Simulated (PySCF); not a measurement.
## Basis-set dependence of population analyses: `FC(F)(F)[Se][SiH3]`

Compound: CH3F3SeSi.
Cartesian coordinates in Å at the PBE0-D3(BJ)/def2-SVP level; atoms count from 1:
```
atom  x, y, z in Å
F1    -1.0355    1.3539    0.7062
C2    -1.4927    0.4720   -0.1762
F3    -2.6964    0.8630   -0.5696
F4    -1.6170   -0.6917    0.4548
Se5   -0.3347    0.3418   -1.7581
Si6    1.5118   -0.4655   -0.6570
H7     1.9960    0.5127    0.3571
H8     1.2152   -1.7737   -0.0096
H9     2.5104   -0.6299   -1.7507
```

PBE0 throughout (PySCF), one geometry, spherical d and f functions. Geometry: PBE0-D3(BJ)/def2-SVP; no solvent, vibrations or thermal averaging. The calculation is non-relativistic, for selenium too. Atoms taken as equivalent share a column and are averaged.

Mulliken charges (e):

```csv
basis,functions,F1/F3/F4,C2,Se5,Si6,H7/H8/H9
STO-3G,50,-0.098,+0.266,-0.148,+0.462,-0.095
pcSseg-0,80,-0.306,+0.669,-0.003,+0.254,0.000
6-31G,82,-0.253,+0.496,+0.110,+0.341,-0.063
6-31G*,112,-0.274,+0.806,-0.168,+0.293,-0.036
cc-pVDZ,116,-0.145,+0.372,-0.088,+0.181,-0.010
def2-SVP,121,-0.164,+0.453,-0.188,+0.327,-0.033
pcSseg-1,148,-0.243,+0.706,-0.314,+0.488,-0.050
aug-cc-pVDZ,182,-0.404,+0.980,-0.003,-0.575,+0.270
def2-TZVP,227,-0.138,+0.405,-0.106,+0.092,+0.008
cc-pVTZ,239,-0.137,+0.402,-0.134,+0.141,+0.001
```

IAO charges (e):

```tsv
basis	functions	F1/F3/F4	C2	Se5	Si6	H7/H8/H9
STO-3G	50	-0.129	+0.305	-0.059	+0.466	-0.109
pcSseg-0	80	-0.236	+0.601	-0.051	+0.275	-0.039
6-31G	82	-0.243	+0.592	-0.019	+0.304	-0.049
6-31G*	112	-0.261	+0.689	-0.086	+0.457	-0.092
cc-pVDZ	116	-0.260	+0.684	-0.084	+0.449	-0.090
def2-SVP	121	-0.261	+0.683	-0.083	+0.465	-0.094
pcSseg-1	148	-0.264	+0.682	-0.077	+0.467	-0.093
aug-cc-pVDZ	182	-0.268	+0.693	-0.074	+0.452	-0.089
def2-TZVP	227	-0.270	+0.701	-0.079	+0.488	-0.100
cc-pVTZ	239	-0.269	+0.700	-0.078	+0.473	-0.096
```

Some averages cover members that differ in this geometry, most widely: H7/H8/H9, Mulliken in aug-cc-pVDZ +0.214 to +0.301 e.

Question: Which scheme is steadiest as the basis changes?

Answer: Largest range over the bases for any column: IAO 0.40 e, Mulliken 1.06 e. IAO charges move least and Mulliken charges most, counted in e. Without the minimal STO-3G basis the ranges are IAO 0.21, Mulliken 1.06 e.

Question: How much do the charges still move between the two largest bases, def2-TZVP and cc-pVTZ?

Answer: At most, over all atoms: Mulliken 0.049 e, IAO 0.015 e.

Question: What do the same runs give for the total energy, the frontier levels and the dipole moment?

Answer: 
```json
{"basis": "STO-3G", "energy (Eh)": "-2995.0472", "HOMO (eV)": "-4.24", "LUMO (eV)": "4.18", "μ (D)": "1.84"}
{"basis": "pcSseg-0", "energy (Eh)": "-3025.8973", "HOMO (eV)": "-7.73", "LUMO (eV)": "-0.77", "μ (D)": "2.30"}
{"basis": "6-31G", "energy (Eh)": "-3029.2390", "HOMO (eV)": "-7.49", "LUMO (eV)": "-0.75", "μ (D)": "2.28"}
{"basis": "6-31G*", "energy (Eh)": "-3029.4406", "HOMO (eV)": "-7.29", "LUMO (eV)": "-0.56", "μ (D)": "1.57"}
{"basis": "cc-pVDZ", "energy (Eh)": "-3029.7507", "HOMO (eV)": "-7.34", "LUMO (eV)": "-0.50", "μ (D)": "1.55"}
{"basis": "def2-SVP", "energy (Eh)": "-3029.1210", "HOMO (eV)": "-7.42", "LUMO (eV)": "-0.52", "μ (D)": "1.65"}
{"basis": "pcSseg-1", "energy (Eh)": "-3029.4747", "HOMO (eV)": "-7.53", "LUMO (eV)": "-0.72", "μ (D)": "1.81"}
{"basis": "aug-cc-pVDZ", "energy (Eh)": "-3029.7833", "HOMO (eV)": "-7.48", "LUMO (eV)": "-0.89", "μ (D)": "1.74"}
{"basis": "def2-TZVP", "energy (Eh)": "-3029.9273", "HOMO (eV)": "-7.51", "LUMO (eV)": "-0.78", "μ (D)": "1.65"}
{"basis": "cc-pVTZ", "energy (Eh)": "-3029.9534", "HOMO (eV)": "-7.47", "LUMO (eV)": "-0.73", "μ (D)": "1.58"}
```

The dipole is fixed by the density alone, so its range of 0.75 D shows that the density itself changes with the basis, not only its division among atoms.

Time and hardware: 10 timed runs behind this (inputs of 9 atoms) took 4.3 to 36 s of wall time each (median 13 s), on one thread of Arm Neoverse V1 or Intel Xeon Platinum 8488C. Of these: PBE0/STO-3G NMR shielding, 4.3 s; PBE0/6-31G NMR shielding, 8.9 s; PBE0/def2-SVP NMR shielding, 12 s; PBE0/cc-pVDZ NMR shielding, 13 s; PBE0/aug-cc-pVDZ NMR shielding, 24 s; PBE0/cc-pVTZ NMR shielding, 36 s. This isn't a like-for-like benchmark. The hosts were shared with other jobs, which can slow a run.
